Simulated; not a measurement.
Basis sets compared for nonaflate, `O=S(=O)([O-])C(F)(F)C(F)(F)C(F)(F)C(F)(F)F`. Total charge -1; singlet. Geometry r2SCAN-D4/def2-SVP. The program on 4 threads of Arm Neoverse V2 on a shared host; times are rough, and most runs start from earlier orbitals.

Cartesian coordinates in Å:
```
O 0.362 2.098 1.875
S 1.261 0.931 1.993
O 2.327 0.832 0.971
O 1.649 0.545 3.365
C 0.128 -0.486 1.501
F 0.841 -1.632 1.359
F -0.795 -0.701 2.476
C -0.696 -0.304 0.208
F -1.639 0.634 0.389
F -1.342 -1.491 -0.035
C 0.077 0.037 -1.089
F 0.406 1.334 -1.101
F 1.177 -0.728 -1.206
C -0.759 -0.217 -2.374
F -0.145 0.367 -3.412
F -0.866 -1.519 -2.645
F -1.987 0.300 -2.275
```

```json
{"level": "PBE-D4/def2-SVP", "functions": "242", "energy (Eh)": "-1672.4148", "HOMO (eV)": "-0.93", "LUMO (eV)": "3.56", "wall time": "4.3 s"}
{"level": "PBE0-D4/def2-SVP (with forces)", "functions": "242", "energy (Eh)": "-1672.4213", "HOMO (eV)": "-2.83", "LUMO (eV)": "4.49", "wall time": "8.5 s"}
```

Task: Estimate the rows for PBE-D4/def2-SVPD, PBE0-D4/def2-SVPD.

Result: 
```csv
level,functions,energy (Eh),HOMO (eV),LUMO (eV),wall time
PBE-D4/def2-SVPD,383,-1672.5460,-1.87,2.56,12 s
PBE0-D4/def2-SVPD,383,-1672.5361,-3.55,3.42,27 s
```
